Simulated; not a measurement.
Born–Oppenheimer molecular dynamics of CH₅BO₂Si (10 atoms, charge 0, multiplicity 1). It starts from a relaxed structure.

The calculation used an electronic-structure code, RKS BLYP/STO-3G.

```json
{"ensemble": "NVT, Nosé–Hoover chain", "time step": "0.5 fs", "steps asked": "400", "set temperature": "1000 K", "thermostat": "time constant 100 fs, chain length 5", "seed": "671470"}
```

First frame:

```xyz
10
Properties=species:S:1:pos:R:3
O -2.459 1.624 0.492
C -1.230 1.719 0.851
B -0.040 0.703 0.437
O -0.370 -0.376 -0.312
Si 0.797 -1.568 -0.833
H -0.919 2.596 1.521
H 1.071 0.931 0.795
H 0.706 -1.619 -2.286
H 0.377 -2.836 -0.253
H 2.150 -1.225 -0.408
```

Task: What does the run give?

Result: All steps were run.

```
steps done                                               : 400
time covered                                             : 200 fs
mean temperature over the second half                    : 745 K
spread of the potential energy over the second half      : 18.0 meV per atom
mean potential energy of the second half above the start : 77.9 meV per atom
```

The conserved energy stayed within 0.68 meV per atom of its start (net change 0.43 meV per atom), so the integration is sound. The mean temperature of the second half is 25 % below the set value. A run of 0.2 ps of so small a system gives no equilibrium averages. Limits of this set-up: minimal basis.

Task: What happens to the structure?

Result: The same pairs are bonded in the first frame and the last. Pairs count as bonded within 1.25 times the sum of covalent radii (0.12 Å more for H–H). This is one draw of velocities; another would differ in detail.

Task: How do temperature and energy run in time?

Result: 
```json
{"time (fs)": "0", "T (K)": "1000", "potential energy less start (eV)": "0.000", "conserved less start (meV/atom)": "0.00"}
{"time (fs)": "16.5", "T (K)": "436", "potential energy less start (eV)": "0.592", "conserved less start (meV/atom)": "0.39"}
{"time (fs)": "33", "T (K)": "504", "potential energy less start (eV)": "0.540", "conserved less start (meV/atom)": "0.31"}
{"time (fs)": "49.5", "T (K)": "314", "potential energy less start (eV)": "0.773", "conserved less start (meV/atom)": "0.42"}
{"time (fs)": "66", "T (K)": "692", "potential energy less start (eV)": "0.430", "conserved less start (meV/atom)": "0.18"}
{"time (fs)": "82.5", "T (K)": "614", "potential energy less start (eV)": "0.589", "conserved less start (meV/atom)": "0.34"}
{"time (fs)": "99", "T (K)": "833", "potential energy less start (eV)": "0.442", "conserved less start (meV/atom)": "0.22"}
{"time (fs)": "115.5", "T (K)": "828", "potential energy less start (eV)": "0.544", "conserved less start (meV/atom)": "0.30"}
{"time (fs)": "132", "T (K)": "668", "potential energy less start (eV)": "0.807", "conserved less start (meV/atom)": "0.45"}
{"time (fs)": "148.5", "T (K)": "610", "potential energy less start (eV)": "0.942", "conserved less start (meV/atom)": "0.49"}
{"time (fs)": "165", "T (K)": "776", "potential energy less start (eV)": "0.816", "conserved less start (meV/atom)": "0.35"}
{"time (fs)": "181.5", "T (K)": "900", "potential energy less start (eV)": "0.728", "conserved less start (meV/atom)": "0.36"}
{"time (fs)": "198", "T (K)": "773", "potential energy less start (eV)": "0.907", "conserved less start (meV/atom)": "0.22"}
```

Run time: 7.3 min on 1 thread of Arm Neoverse V2, with other jobs on the host, peak memory 0.076 GiB.
